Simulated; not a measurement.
Input:

Input:
```yaml
crystal:
  periodic: [false, false, false]
  atoms:
    - {symbol: Fe, position_ang: [-0.00670535, -0.02038915, -0.83384623]}
    - {symbol: H, position_ang: [0.01009245, 0.03699782, 0.84767721]}
basis:
  gaussian:
    orbitals: def2-TZVP
hamiltonian:
  xc: b3lyp
  dispersion: d3bj
magnetization: {spin_polarized: true, initial_magnetization: 5}
relax: {f_tol: 0.002, max_steps: 150}
```

Task: What final total energy does it print?

Result: -1264.26409 Eh (B3LYP-D3(BJ)/def2-TZVP), for FeH relaxed in the sextet state (multiplicity 6); the molecule's known ground state is a quartet. The basis has 51 functions.
